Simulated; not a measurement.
`C/C=C(\F)CF` + SiH₄ → `C/C=C(\F)[SiH3]` + `CF`  (formal exchange of groups at a C–C bond)

Program: an electronic-structure code. Geometries: PBE0-D4/def2-TZVP. ΔE: electronic, gas phase. CBS: MP2 limit from def2 TZ/QZ plus the TZ coupled-cluster correction, frozen cores. This one scheme is used for every species. Double bonds are as drawn, so ΔE can hold a change between cis and trans. Functionals use def2-TZVPP. B3LYP here is the variant with VWN-RPA as its local correlation; programs differ in this. HSE06 is defined as in plane-wave codes. Each species was taken in one conformer, which may not be the lowest.

`C/C=C(\F)CF`:

```xyz
12

C    -1.403   -1.322    0.361
C    -0.504   -0.139    0.450
C     0.465    0.148   -0.398
F     0.739   -0.634   -1.461
C     1.400    1.308   -0.371
F     1.142    2.122    0.703
H    -1.170   -1.941   -0.505
H    -1.318   -1.942    1.259
H    -2.449   -1.010    0.289
H    -0.633    0.560    1.268
H     2.435    0.955   -0.305
H     1.295    1.895   -1.291
```

SiH₄:

Cartesian coordinates in Å:
```
Si 0.000 0.000 0.000
H -0.554 -1.201 0.674
H 0.650 -0.403 -1.273
H 1.002 0.647 0.884
H -1.098 0.957 -0.286
```

`C/C=C(\F)[SiH3]`:

```xyz
12

C     0.947    0.299    1.853
C     0.639   -0.053    0.440
C    -0.532    0.108   -0.166
F    -1.572    0.640    0.529
Si   -0.934   -0.331   -1.938
H     0.076    0.712    2.362
H     1.757    1.034    1.899
H     1.287   -0.582    2.404
H     1.433   -0.482   -0.164
H     0.297   -0.891   -2.550
H    -2.030   -1.333   -1.985
H    -1.369    0.879   -2.683
```

`CF`:

Z-matrix (Å, degrees):
```
C
F 1 1.376
H 1 1.092 2 109.1
H 1 1.092 2 109.1 3 -120.0
H 1 1.092 2 109.1 3 120.0
```

| level | ΔE (kcal/mol) | difference from CCSD(T)/CBS |
| --- | --- | --- |
| PBE-D4 | -3.6 | 0.4 |
| B3LYP-D4 | -3.9 | 0.1 |
| r2SCANh-D4 | -3.0 | 1.0 |
| BHLYP-D4 | -3.3 | 0.7 |
| PBE-QIDH | -2.8 | 1.2 |
| PBE | -3.4 | 0.6 |
| r2SCAN | -3.0 | 1.0 |
| PBE0 | -2.8 | 1.2 |
| B3LYP | -3.5 | 0.5 |
| r2SCAN0 | -2.6 | 1.4 |
| HSE06 | -2.8 | 1.2 |
| BHLYP | -2.7 | 1.3 |
| CCSD(T)/def2-SVP | 0.8 | 4.8 |
| MP2/def2-QZVPP | -4.2 | -0.2 |
| SCS-MP2/def2-QZVPP | -4.1 | -0.1 |
| MP2/CBS(def2) | -4.6 | -0.6 |
| CCSD(T)/CBS | -4.0 | 0 |

Problem. What do rigid-rotor, harmonic-oscillator terms from PBE0-D4/def2-TZVP frequencies (298.15 K, 1 bar) make of the CCSD(T)/CBS value? (Estimate.)

Solution. The program gave: ΔZPE = +1.3 kcal/mol, ΔH = -2.6 kcal/mol, ΔS = 21 J/(mol·K), ΔG = -4.1 kcal/mol.

Largest T1 diagnostic among the species: 0.012.

In def2-TZVPP, CCSD(T) changes the Hartree–Fock value by −0.8 kcal/mol (the triples alone add −0.2 kcal/mol) and MP2 changes it by −1.4 kcal/mol. From BLYP to BHLYP (50 % exact exchange), in def2-TZVPP and without D4, ΔE moves by +1.5 kcal/mol.

CCSD(T)/CBS has its own doubt, a few kJ/mol and more with outer-core shells, so smaller differences from it don't rank the levels.

Wall-clock times of runs on species here (5 to 12 atoms): PBE-D4/def2-TZVPP single point (4 runs), 0.6 to 4.2 s each on 2 to 4 threads; PBE0-D4/def2-TZVPP single point (4 runs), 0.45 to 4.9 s each on 2 to 4 threads; r2SCANh-D4/def2-TZVPP single point (4 runs), 1.1 to 8.5 s each on 2 to 4 threads; PBE0-D4/def2-TZVP relaxation (4 runs), 2 to 33 s each on 2 to 4 threads; MP2/def2-QZVPP single point (2 runs), 45 to 58 s each on 4 threads; CCSD(T)/def2-TZVPP single point (4 runs), 1 s to 8.4 min each on 2 to 4 threads. The processor was Arm Neoverse V1 (where recorded). Some hosts were shared, so the times are rough. The program was a development build.
